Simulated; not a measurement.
Reactions of `OC(O)I`.

Calculated with an electronic-structure code (gas phase, PBE0-D4/def2-TZVP geometries, no zero-point term in ΔE). CCSD(T)/CBS adds triple-zeta CCSD(T) − MP2 to the extrapolated MP2 energy (def2 sets, frozen cores). This one scheme is used for every species, atoms too. Functionals use def2-TZVPP. Open shells (•) are unrestricted, without spin–orbit coupling. Spin–orbit coupling would lower the free atoms: a little for C, O; strongly for I. Elements past krypton have def2 core potentials. Bonds to I are less sure, by a few kJ/mol each and by 10 to 20 or more in all where they break to atoms, as the def2 sets lack core-valence functions. Each species was taken in one conformer, which may not be the lowest.

| reaction | CCSD(T)/CBS(def2) (kJ/mol) |
| --- | --- |
| `OC(O)I` + `N#CO` → `N#COC(O)O` + HI | -16 |
| `OC(O)I` + HCl → `OC(Cl)I` + H₂O | ? |
| `OC(O)I` → C• + 3 H• + I• + 2 O• | 2424 |
| `OC(O)I` + silanol → `OC(O)O[SiH3]` + HI | -15 |

**Question.** Fill in the missing values. (An estimate is asked.)

**Answer.** Computed: `OC(O)I` + HCl → `OC(Cl)I` + H₂O: +2.4 kJ/mol.

Largest T1 diagnostic: 0.014, for `N#CO`.

Wall-clock times of runs on species here (2 to 11 atoms): PBE0-D4/def2-TZVPP single point (9 runs), 0.2 to 3.7 s each; PBE0-D4/def2-TZVP vibrational analysis (8 runs), 0.8 s to 2 min each. They ran on 2 to 4 threads of various AMD EPYC, Arm Neoverse and Intel Xeon processors (where recorded). Some hosts were shared with other jobs. The program was a development build.
